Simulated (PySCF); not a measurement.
Compound: C5H9FSe.
Atom-mapped SMILES: `[CH2:1]=[CH:2][C@@H:3]([CH2:4][F:5])[Se:6][CH3:7]` (hydrogens: H8, H9 on C1; H10 on C2; H11 on C3; H12, H13 on C4; H14, H15, H16 on C7)

Method used: PySCF, PBE0-D3(BJ)/def2-SVP geometry optimisation, gas phase.

**Question.** List the bond lengths, angles and torsions at this level.

**Answer.** 
```csv
bond,length (Å)
C1=C2,1.335
C2–C3,1.487
C3–C4,1.516
C4–F5,1.370
C3–Se6,1.981
Se6–C7,1.936
C1–H8,1.095
C1–H9,1.093
C2–H10,1.097
C3–H11,1.102
C4–H12,1.103
C4–H13,1.105
"C7–H14, C7–H15, C7–H16",1.099
```

Bonds in one row agree within 0.01 Å and their mean is given. A selection of angles:
```csv
angle,degrees
C2–C1–H8,121.2
C2–C1–H9,121.5
H8–C1–H9,117.3
C1–C2–C3,124.5
C1–C2–H10,119.8
C3–C2–H10,115.7
C2–C3–C4,113.4
C2–C3–Se6,109.7
C2–C3–H11,110.8
C4–C3–Se6,106.7
C4–C3–H11,109.2
Se6–C3–H11,106.7
C3–C4–F5,109.9
C3–C4–H12,110.3
C3–C4–H13,110.4
F5–C4–H12,109.0
F5–C4–H13,108.5
H12–C4–H13,108.6
C3–Se6–C7,96.3
Se6–C7–H14,111.0
Se6–C7–H15,109.7
Se6–C7–H16,106.9
H14–C7–H15,110.4
```

Dihedral angles: C1–C2–C3–C4 133° (anticlinal); C2–C3–C4–F5 -60° (synclinal); C2–C3–Se6–C7 67° (synclinal).

The C–Se distances run from 1.936 Å (Se6–C7, drawn single) to 1.981 Å (C3–Se6, drawn single), a spread of 0.045 Å. Of the pairs four or more bonds apart, C2···H15 is among the closest relative to their van der Waals radii: 2.83 Å, 97 % of the sum of Bondi's values. The 3 C–C bonds span 1.335 Å (C1=C2, drawn double) to 1.516 Å (C3–C4, drawn single), a spread of 0.181 Å. Se6 (selenium bonded to 2 C) is bent (angle 96.3°).

Point group: C1 (no symmetry element, even within 0.4 Å). No PBE0-D3(BJ)/def2-SVP frequencies stand behind this structure, so it isn't proved a minimum. The numbers are those of one conformer.

The PBE0-D3(BJ)/def2-SVP geometry optimisation behind this (16 atoms in its input) took 3.9 min of wall time on one thread (processor not recorded).
